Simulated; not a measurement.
`[SH][Zn][Cl]` + HCl → `[Cl][Zn][Cl]` + H₂S at 600 K and 1 bar (ligand exchange at a Zn–S bond).

Program: an electronic-structure code. Geometries: PBE0-D4/def2-TZVP. ΔE: electronic, gas phase. CBS: MP2 limit from def2 TZ/QZ plus the TZ coupled-cluster correction, frozen cores. This one scheme is used for every species. Scalar relativity is left out up to krypton. One conformer a species, not always the lowest.

| species | CCSD(T)/CBS energy (Eh) | H − E (kJ/mol) | S (J/(mol·K)) |
| --- | --- | --- | --- |
| `[SH][Zn][Cl]` | -2636.62673 | 63.0 | 354.9 |
| HCl | -460.38127 | 35.4 | 207.2 |
| `[Cl][Zn][Cl]` | -2698.04832 | 38.4 | 318.1 |
| H₂S | -398.97279 | 60.8 | 230.9 |

H − E and S are ideal-gas, rigid-rotor, harmonic terms from PBE0-D4/def2-TZVP, for one conformer and one mirror image of each species. 1 Eh = 2625.50 kJ/mol, R = 8.31446 J/(mol·K).

Problem. By hand: ΔE, ΔH, ΔS and ΔG.

Solution. ΔE = (-2698.04832) + (-398.97279) − (-2636.62673) − (-460.38127) = -0.01311 Eh = -34.4 kJ/mol. Δ(H − E) = 38.4 + 60.8 − 63.0 − 35.4 = 0.8, so ΔH = -33.6 kJ/mol. ΔS = 318.1 + 230.9 − 354.9 − 207.2 = -13.1 J/(mol·K). ΔG = -33.6 − 600 × (-13.1)/1000 = -25.7 kJ/mol.

Problem. By hand: the equilibrium constant, and the temperature at which ΔG would vanish if ΔH and ΔS stayed fixed.

Solution. log₁₀ K = −ΔG/(RT ln 10) = 2.2. ΔG = 0 at ΔH/ΔS = 2565 K, far beyond where these terms or the molecules hold.

The number of gas molecules stays the same, so ΔS is small and ΔH decides. A doubt of 5 kJ/mol in ΔE shifts log₁₀ K by 0.4 here. Other conformers and mirror images would add mixing entropy, several J/(mol·K) or more a flexible species. These are equilibria of isolated gas molecules and say nothing of rates. Largest T1 diagnostic: 0.014 (customary marks: 0.02 for closed shells, 0.045 for open ones).

Wall-clock times of runs on species here (2 to 4 atoms): PBE0-D4/def2-TZVP relaxation (4 runs), 0.6 to 7 s each; PBE0-D4/def2-TZVP vibrational analysis (4 runs), 1.5 to 20 s each. They ran on 2 to 4 threads of Arm Neoverse V2 (where recorded). Some hosts were shared, so the times are rough. The program was a development build.
